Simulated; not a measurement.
Reactions of `COB(N)Br`.

Gas-phase electronic energies from the program, PBE0-D4/def2-TZVP geometries. CBS: MP2 limit from def2 TZ/QZ plus the TZ coupled-cluster correction, frozen cores. This one scheme is used for every species. For Br outer-core shells are correlated without core-valence functions, which leaves a few kJ/mol of doubt a bond. Scalar relativity is left out up to krypton. Each species was taken in one conformer, which may not be the lowest.

Task: Order these by ΔE at CCSD(T)/CBS, lowest first. (An estimate is asked.)
A. `COB(N)Br` + HCl → `NB(Cl)Br` + CH₃OH
B. `COB(N)Br` + H₂O → `COB(N)O` + HBr
C. `COB(N)Br` + H₂S → `NB(S)Br` + CH₃OH
D. `COB(N)Br` → `NBBr` + `C=O`
E. `COB(N)Br` + H₂ → `NBBr` + CH₃OH
F. `COB(N)Br` + H–F → `COB(N)F` + HBr
G. `COB(N)Br` + H₂O → `COB(O)Br` + NH₃
H. `COB(N)Br` + H₂ → `COBBr` + NH₃

Result: F (-50.1 kJ/mol), B (-26.4 kJ/mol), G (-15.1 kJ/mol), A (+41.6 kJ/mol), C (+60.8 kJ/mol), H (+85.9 kJ/mol), E (+94.9 kJ/mol), D (+219.8 kJ/mol).

Largest T1 diagnostic: 0.015, for `C=O`.

Wall times of runs on species here: PBE0-D4/def2-TZVP relaxation (17 runs), 0.15 to 95 s each. They ran on 2 to 4 threads of AMD EPYC 7R13 or Arm Neoverse V1 (where recorded), plus one NVIDIA H100 GPU for 2 of the runs. Some shared hosts and GPUs; development build.
